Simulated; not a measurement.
The numbers below are computed, except where a source is named.
Problem. Spin polarisation of the 5p3 shell in Xe3+. Start: [Kr] 4d10 5s2 5p(up 1.5, down 1.5); electrons of 5p are moved from spin down to spin up, other shells keep equal spins. Level of theory: scalar-relativistic Kohn-Sham, PBE, spin-polarised, spherical densities, finite nucleus; Fermi nuclear charge, rms radius of each element as measured or else 0.836 A^(1/3) + 0.57 fm (a radial shooting solver on a logarithmic mesh with Libxc functionals). Estimate the energy gained and the exchange splitting at a moment of 3 Bohr magnetons.

Solution. At moment 3 the spin-polarisation energy is -2.145 eV and the 5p exchange splitting 2.870 eV, that is 0.957 eV per Bohr magneton; E = -I m^2/4 would give I = 0.953 eV.

Of two timed runs behind this, the shorter needed 0.27 s of wall time and the longer 0.29 s, on one thread (processor not recorded).
